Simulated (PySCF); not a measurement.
**How a change of structure moves an absorption spectrum**

Theory: TDDFT CAM-B3LYP/def2-SVPD, vertical, gas phase, core orbitals frozen in the response, def2 core potentials past Kr in PySCF. Geometries: PBE0-D3(BJ)/def2-SVP; one conformer of each isolated species. Triplets are in the Tamm–Dancoff approximation. 'Strongest' means the level of largest summed f among the lowest 10 singlets; it needn't be the same kind of state in each. Atoms past krypton carry core potentials; spin–orbit coupling is left out.

Parent: Ag(CO)Cl, `[O+]#[C-]->[Ag][Cl]`, with lowest singlet excitation energy 4.67 eV, S1–T1 gap 0.14 eV, oscillator strength of the strongest level 0.18, mean static polarisability 56.4 au, lowest triplet energy 4.54 eV. Its spectrum: 265 nm (f 0.000); 263 nm (f 0.000 summed over 2 states); 252 nm (f 0.059 summed over 2 states); 238 nm (f 0.184); 202 nm (f 0.093 summed over 2 states).

(1) How do these changes move the values? anion: Cl to NCS (`[O+]#[C-]->[Ag][N]=C=S`); anion: Cl to Me (`[CH3][Ag]<-[C-]#[O+]`); anion: Cl to vinyl (`C=[CH][Ag]<-[C-]#[O+]`); anion: Cl to OMe (`C[O][Ag]<-[C-]#[O+]`); anion: Cl to F (`[O+]#[C-]->[Ag][F]`).

Answers

(1) 

```
            change                  SMILES  Δ S1 (eV)  Δ S1−T1 (eV)  Δ f (strongest)  Δ α (au)  Δ T1 (eV)
  anion: Cl to NCS  [O+]#[C-]->[Ag][N]=C=S      -1.23         -0.04            +0.20     +37.0      -1.19
   anion: Cl to Me    [CH3][Ag]<-[C-]#[O+]      -1.12         +0.10            -0.13      +2.6      -1.22
anion: Cl to vinyl   C=[CH][Ag]<-[C-]#[O+]      -1.08         +0.12            -0.08     +14.4      -1.20
  anion: Cl to OMe     C[O][Ag]<-[C-]#[O+]      -1.10         +0.01            -0.07      +6.0      -1.11
    anion: Cl to F      [O+]#[C-]->[Ag][F]      +0.20         +0.25            -0.02     -17.1      -0.04
```

S1 falls most with anion: Cl to NCS (-1.23 eV), and it rises most with anion: Cl to F (+0.20 eV). S1 is simply the lowest singlet of each species and needn't be the same kind of state throughout. Over these 5 changes the shifts of S1 and of the HOMO–LUMO gap correlate with r = 0.95.

Lowest levels of each derivative:
- `[O+]#[C-]->[Ag][N]=C=S`: 3.44 eV (f 0.000); 3.48 eV (f 0.000 summed over 2 states); 3.96 eV (f 0.386)
- `[CH3][Ag]<-[C-]#[O+]`: 3.56 eV (f 0.051 summed over 2 states); 5.89 eV (f 0.047); 5.93 eV (f 0.000)
- `C=[CH][Ag]<-[C-]#[O+]`: 3.60 eV (f 0.022); 3.63 eV (f 0.021); 4.44 eV (f 0.000)
- `C[O][Ag]<-[C-]#[O+]`: 3.57 eV (f 0.000); 3.74 eV (f 0.014); 3.79 eV (f 0.010)
- `[O+]#[C-]->[Ag][F]`: 4.88 eV (f 0.071 summed over 2 states); 5.37 eV (f 0.000); 5.44 eV (f 0.000 summed over 2 states)

Run times: 6 timed runs behind this (TDDFT CAM-B3LYP/def2-SVPD; inputs of 4 to 8 atoms) needed 8.2 to 61 s of wall time each (median 26 s), on one thread (processor not recorded).
